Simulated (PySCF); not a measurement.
# Nd(CH3)3 at several levels of theory

Computed with PySCF 2.14.0 (density fitting, no spin-orbit coupling) at the geometry relaxed with r2SCAN:

```xyz
13
Nd(CH3)3 (singlet in the valence; each metal's 4f electrons, 3 of them, lie in its core potential, out of spins and levels)
Nd    0.0000    0.0000    0.9546
C     2.2151    0.0033   -0.0252
H     2.2857    0.7740   -0.8181
H     3.0334    0.2182    0.6925
H     2.4567   -0.9671   -0.5016
C    -1.1105    1.9167   -0.0252
H    -1.8132    1.5924   -0.8181
H    -1.7057    2.5179    0.6925
H    -0.3909    2.6111   -0.5016
C    -1.1047   -1.9200   -0.0252
H    -0.4725   -2.3665   -0.8181
H    -1.3277   -2.7361    0.6925
H    -2.0659   -1.6441   -0.5016
```

```tsv
level	basis	state	HOMO (eV)	gap (eV)	charge on Nd1 (e)	population of f-type functions on Nd1 (polarisation alone where 4f lies in the core)	dipole about the centre of mass (D)	largest force component (eV/Å)
r2SCAN	Nd lcecp-1-SVP with ECP49, C def2-SVP, H def2-SVP	singlet	-5.16	3.41	1.04	0.03	4.64	0.02
TPSS	the same	singlet	-5.00	3.00	1.00	0.03	4.58	0.18
CAM-B3LYP	the same	singlet	-7.44	6.50	1.02	0.04	5.03	0.10
revPBE	the same	singlet	-4.89	2.82	0.91	0.03	4.32	0.22
B3LYP	the same	singlet	-5.90	4.07	0.97	0.04	4.67	0.19
```

In the lcecp rows the 4f levels are missing from HOMO and gap, and the state counts the valence alone.

Charges are Mulliken's, which hang on the basis. The relaxation used the grid (50, 194), these runs (75, 302) or, all-electron (x2c bases, spin-free X2C Hamiltonian), (99, 590).

Task: What does r2SCAN with Nd lcecp-1-TZVP with ECP49, C def2-TZVP, H def2-TZVP give here?

Result: state singlet, HOMO (eV) -5.25, gap (eV) 3.43, charge on Nd1 (e) 1.58, population of f-type functions on Nd1 (polarisation alone where 4f lies in the core) 0.04, dipole about the centre of mass (D) 4.91, largest force component (eV/Å) 0.28. Time: 53 s on 2 threads of AMD EPYC 7R13 Processor (Zen 3), on a shared host, from free ions and atoms.

In the first row's basis the gap widens with exact exchange: 2.8 to 3.4 eV for revPBE, TPSS, r2SCAN (none); 4.1 eV for B3LYP (a fixed share); 6.5 eV for CAM-B3LYP (rising or full at long range).

No frequency check is given that shows the relaxed geometry to be a minimum. An lcecp potential fixes the number of 4f electrons, so in runs with it no electron can move into or out of that shell.
